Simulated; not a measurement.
Isoelectronic series with 3 electrons, each ion in its NIST ground configuration. Method: Dirac Kohn-Sham, PBE, spin-unpolarised, spherical densities, point nucleus; computed with a radial shooting solver on a logarithmic mesh with Libxc functionals. Total energies (hartree) and orbital eigenvalues (eV):

\begin{tabular}{lrrrr}
ion & configuration & E (hartree) & 2s1/2 & 1s1/2 \\ \hline
U89+ & [He] 2s1 & -10862.5358 & -32745.63 & -129007.2 \\
Np90+ & [He] 2s1 & -11144.9457 & -33634.79 & -132362.9 \\
Pu91+ & [He] 2s1 & -11433.1125 & -34543.68 & -135786.2 \\
Am92+ & [He] 2s1 & -11727.2016 & -35472.91 & -139279.0 \\
Cm93+ & [He] 2s1 & -12027.3879 & -36423.14 & -142843.3 \\
Bk94+ & [He] 2s1 & -12333.8575 & -37395.08 & -146481.3 \\
Cf95+ & [He] 2s1 & -12646.8076 & -38389.46 & -150195.1 \\
Es96+ & [He] 2s1 & -12966.4486 & -39407.09 & -153987.3 \\
Fm97+ & [He] 2s1 & -13293.0043 & -40448.80 & -157860.3 \\
Md98+ & [He] 2s1 & -13626.7140 & -41515.49 & -161816.9 \\
No99+ & [He] 2s1 & -13967.8334 & -42608.15 & -165860.1 \\
Lr100+ & [He] 2s1 & -14316.6365 & -43727.79 & -169992.9 \\
\end{tabular}

Cost: 12 timed runs behind this needed 0.04 s of wall time each, on one thread (processor not recorded).
